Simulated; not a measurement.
Species: Tb2+. Configuration: [Xe] 4f9.

Calculated with a radial shooting solver on a logarithmic mesh with Libxc functionals: Dirac Kohn-Sham, PBEsol, spin-unpolarised, spherical densities, finite nucleus; open shells are shared between the two j in proportion to 2j + 1; Fermi nuclear charge, rms radius 5.06 fm.

Energy parts (hartree):
total: -11713.3610
kinetic: 12807.2650
electron-nucleus: -28805.8340
Hartree: 4538.1701
exchange-correlation: -252.9621

Orbitals (lengths in bohr, moments of r in powers of bohr; r(max) is where P^2 peaks):
orbital,occ.,eigenvalue (hartree),r(max),<r>
1s1/2,2,-1903.176,0.01365,0.02151
2s1/2,2,-315.7663,0.07770,0.09099
2p1/2,2,-300.1568,0.05860,0.07591
2p3/2,4,-272.7377,0.06452,0.08285
3s1/2,2,-70.41634,0.2201,0.2391
3p1/2,2,-63.61948,0.2073,0.2287
3p3/2,4,-57.96001,0.2198,0.2419
3d3/2,4,-46.23028,0.1743,0.2141
3d5/2,6,-44.99500,0.1778,0.2182
4s1/2,2,-14.34051,0.5052,0.5416
4p1/2,2,-11.67744,0.5089,0.5529
4p3/2,4,-10.41546,0.5356,0.5832
4d3/2,4,-6.02691,0.5421,0.6179
4d5/2,6,-5.79905,0.5508,0.6287
5s1/2,2,-2.25476,1.183,1.326
5p1/2,2,-1.53752,1.293,1.492
5p3/2,4,-1.37452,1.375,1.591
4f5/2,3.85714,-0.63488,0.5528,0.8839
4f7/2,5.14286,-0.60589,0.5581,0.9013
6s1/2,0,-0.51984,3.087,3.432
5d3/2,0,-0.50388,1.919,2.440
5d5/2,0,-0.49196,1.963,2.493
6p1/2,0,-0.37846,3.680,4.099
6p3/2,0,-0.35779,3.878,4.302

The highest occupied level is 4f7/2 at -16.487 eV. For comparison, the ionisation energy in NIST's Atomic Spectra Database is 21.82 eV (semi-empirical). In exact Kohn-Sham theory the highest level is minus the ionisation energy, but local and semilocal functionals leave it too shallow, through self-interaction and a potential that decays too fast; potentials with the right tail come closer. The electron density at the nucleus is 6.857e+05 e/bohr^3. The density falls to 0.001 e/bohr^3 at r = 3.43 bohr.

Run on one thread of a shared host, so times are rough (Arm Neoverse N1): 0.23 s of CPU time, 0.23 s wall, 15 iterations on 2299 mesh points.

Beside tabulated values, note that spin-unpolarised runs miss the spin-polarisation part of the exchange energy of open shells.
